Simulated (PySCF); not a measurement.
The group X on ethynyl-X is varied. Gas-phase values, no solvent. One relaxed conformer stands for each flexible species; it need not be the lowest. Strings in code marks are SMILES. All members: neutral, multiplicity 1. Level: PBE-D3(BJ)/def2-TZVP // B3LYP-D3(BJ)/def2-TZVP (PySCF). Delta-SCF ions had no search for a lower state.  The removal energy is E(N − 1 electrons) − E(N electrons) at the parent's geometry; ε(HOMO) is measured against the vacuum level.

| species | −ε(HOMO) (eV) | vertical ionisation energy (Delta-SCF) (eV) |
|---|---|---|
| `C#C[SeH]` | 5.72 | 8.93 |
| `C#COC` | 5.75 | 9.33 |
| `C#C[S@@](C)=O` | 5.75 | withheld |
| `C#CS` | 5.83 | 9.19 |
| `C#CO[SiH3]` | 6.04 | 9.51 |
| `C#CCO` (C–C–O–H torsion 50°) | 6.49 | 9.86 |
| `C#CC(=O)O` (O–C–O–H torsion 0°) | 6.89 | 10.42 |
| `C#CCC#N` | 7.29 | 10.60 |

**Question.** Fit vertical ionisation energy (Delta-SCF) = a + b·x to the 7 complete rows by least squares, with x = −ε(HOMO) in eV. Give a, b and the rms residual, and predict the withheld value.

**Answer.** Means of the 7 rows: x̄ = 6.2871, ȳ = 9.6914 eV. Σ(x − x̄)² = 2.2905 and Σ(x − x̄)(y − ȳ) = 2.2846, so b = 0.997 and a = ȳ − b·x̄ = 3.423 eV. The rms residual is 0.120 eV. At x = 5.75 the line gives 9.16 eV. The run for `C#C[S@@](C)=O` gave 9.02 eV, so the line is off by 0.14 eV, within twice the rms residual.

Codes: PySCF.
